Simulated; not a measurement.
A set of 12 reactions (substitution), with CCSD(T)/CBS values in kJ/mol:

```
                                                                           reaction     ΔE
     `C#[C][SnH2][C]#C` + `[OH][GeH2][SiH3]` → `C#C[O][GeH2][SiH3]` + `C#[C][SnH3]`   97.4
                            `C[CH2][In]([OH])[SH]` + HBr → `CCBr` + `[OH][InH][SH]`   27.8
         `BN(C)CC` + `[NH]=[Ta]([F])([F])[F]` → `C[N]=[Ta]([F])([F])[F]` + `BN(C)C`   15.0
                 `C#CC(=C)[SiH3]` + `[NH2][AlH2]` → `C=C([SiH3])[NH][AlH2]` + `C#C`   43.9
                                       `FCC(F)Br` + `OC(F)F` → `FCC(F)OC(F)F` + HBr   -1.1
                                                `CC#CO` + `CCCO` → `CCCOC` + `C#CO`   53.7
                                                    `BSCO` + `OCO` → `OCOCO` + `BS`    9.6
                              `C[CH](C)[GeH]` + `NB(N)O` → `CC(C)OB(N)N` + `[GeH2]`   54.0
                               `C[S][Sn][F]` + `NC(F)S` → `CSC(N)F` + `[F][Sn][SH]`  -23.2
`C[Si](O)(F)[SiH3]` + `[OH][Al]([F])[SH]` → `C[O][Al]([F])[SH]` + `O[SiH](F)[SiH3]`  113.1
                       `CCCC(C)CCC` + `[OH][Mg][SH]` → `C[S][Mg][OH]` + `CCCC(C)CC`   32.5
                           `OC[SiH](F)CF` + `N[SiH2]F` → `FCN[SiH2]F` + `OC[SiH2]F`   23.9
```

Calculated with an electronic-structure code (gas phase, PBE0-D4/def2-TZVP geometries, no zero-point term in ΔE). CBS: MP2 limit from def2 TZ/QZ plus the TZ coupled-cluster correction, frozen cores. This one scheme is used for every species. DFT in def2-TZVPP. B3LYP here is the variant with VWN-RPA as its local correlation; programs differ in this. Elements past krypton have def2 core potentials. For Br, Ge, In, Mg, Sn, Ta outer-core shells are correlated without core-valence functions, which leaves a few kJ/mol of doubt a bond. Scalar relativity is left out up to krypton. Each species was taken in one conformer, which may not be the lowest.

(1) Give the mean, mean absolute and largest difference (level minus CCSD(T)/CBS, kJ/mol) for: r2SCAN-D4, PBE0-D4, B3LYP-D4, ωB97X-V, B2PLYP, r2SCAN, PBE0, HF/def2-TZVPP, SCS-MP2/def2-TZVPP, CCSD(T)/def2-TZVPP, HF/def2-QZVPP, MP2/def2-QZVPP, MP2/CBS(def2), CCSD/CBS(def2). (Estimate.)

The largest T1 diagnostic in the set is 0.019, for `[NH]=[Ta]([F])([F])[F]` (customary mark 0.02).

CCSD(T)/CBS is a level of theory with its own doubt, and the functionals carry their triple-zeta basis error, so these figures describe this set and don't rank the functionals.

Answers

(1) Computed: 
```json
{"level": "r2SCAN-D4", "mean": "-3.9", "mean absolute": "4.4", "largest": "-25.9"}
{"level": "PBE0-D4", "mean": "-3.8", "mean absolute": "5.2", "largest": "-28.9"}
{"level": "B3LYP-D4", "mean": "-5.8", "mean absolute": "6.4", "largest": "-27.1"}
{"level": "ωB97X-V", "mean": "-6.7", "mean absolute": "6.7", "largest": "-21.1"}
{"level": "B2PLYP", "mean": "-4.1", "mean absolute": "5.0", "largest": "-12.7"}
{"level": "r2SCAN", "mean": "-3.9", "mean absolute": "4.6", "largest": "-25.1"}
{"level": "PBE0", "mean": "-3.9", "mean absolute": "6.1", "largest": "-26.5"}
{"level": "HF/def2-TZVPP", "mean": "-10.7", "mean absolute": "12.0", "largest": "-25.7"}
{"level": "SCS-MP2/def2-TZVPP", "mean": "-2.2", "mean absolute": "3.2", "largest": "-8.4"}
{"level": "CCSD(T)/def2-TZVPP", "mean": "-2.7", "mean absolute": "3.2", "largest": "-7.3"}
{"level": "HF/def2-QZVPP", "mean": "-10.7", "mean absolute": "12.0", "largest": "-26.0"}
{"level": "MP2/def2-QZVPP", "mean": "2.6", "mean absolute": "3.9", "largest": "8.8"}
{"level": "MP2/CBS(def2)", "mean": "3.7", "mean absolute": "4.8", "largest": "12.0"}
{"level": "CCSD/CBS(def2)", "mean": "-0.7", "mean absolute": "1.1", "largest": "-2.1"}
```

Wall times of runs on species here (2 to 26 atoms): PBE0-D4/def2-TZVPP single point (47 runs), 0.4 to 10 s each on 2 to 6 threads, plus one NVIDIA H100 GPU for 5 of the runs; r2SCAN-D4/def2-TZVPP single point (47 runs), 0.65 to 18 s each on 2 to 6 threads, plus one NVIDIA H100 GPU for 5 of the runs; wB97X-V/def2-TZVPP single point (47 runs), 0.85 to 20 s each on 2 to 6 threads, plus one NVIDIA H100 GPU for 5 of the runs; PBE0-D4/def2-TZVP relaxation (47 runs), 2.4 s to 7.6 min each on 2 to 6 threads, plus one NVIDIA H100 GPU for 6 of the runs; MP2/def2-QZVPP single point (36 runs), 3.8 to 73 s each on 2 to 6 threads, plus one NVIDIA H100 GPU for 5 of the runs; PBE0-D4/def2-TZVP vibrational analysis (33 runs), 3 s to 17 min each on 2 to 4 threads. They ran on various AMD EPYC, Arm Neoverse and Intel Xeon processors (where recorded). Some hosts and some GPUs were shared with other jobs. The program was a development build.
